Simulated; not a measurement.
Consider the formal exchange of groups at a C–Se bond: `C[Se]BF` + `Cl[CH2][GeH3]` → `[CH3][GeH2][CH2]Cl` + `FB[SeH]`.

Calculated with an electronic-structure code (gas phase, PBE0-D4/def2-TZVP geometries, no zero-point term in ΔE). CCSD(T)/CBS adds triple-zeta CCSD(T) − MP2 to the extrapolated MP2 energy (def2 sets, frozen cores). DFT in def2-TZVPP. For Ge, Se outer-core shells are correlated without core-valence functions, which leaves a few kJ/mol of doubt a bond. Scalar relativity is left out up to krypton. One conformer a species, not always the lowest.

| level | ΔE (kcal/mol) |
| --- | --- |
| PBE0-D4 | -8.5 |
| ωB97X-V | -8.6 |
| ωB97M-V | -8.9 |
| HF/def2-TZVPP | -8.7 |
| SCS-MP2/def2-TZVPP | -8.8 |
| CCSD/def2-TZVPP | -9.3 |
| CCSD(T)/def2-TZVPP | -9.1 |
| MP2/CBS(def2) | -9.2 |

(1) What does CCSD(T)/CBS give? (Estimate.)

Largest T1 diagnostic among the species: 0.012.

Answers

(1) The program gave: -9.0 kcal/mol. The listed levels differ from it by 0.5, 0.4, 0.1, 0.3, 0.2, -0.3, -0.1, -0.2 kcal/mol.

CCSD(T)/CBS has its own doubt, a few kJ/mol and more with outer-core shells, so smaller differences from it don't rank the levels.

Wall-clock times of runs on species here (5 to 11 atoms): PBE0-D4/def2-TZVPP single point (4 runs), 1.6 to 5.5 s each on 2 to 4 threads; PBE0-D4/def2-TZVP vibrational analysis (3 runs), 41 to 99 s each on 2 threads. The processor was Arm Neoverse V1 (where recorded). Some hosts were shared with other jobs. The program was a development build.
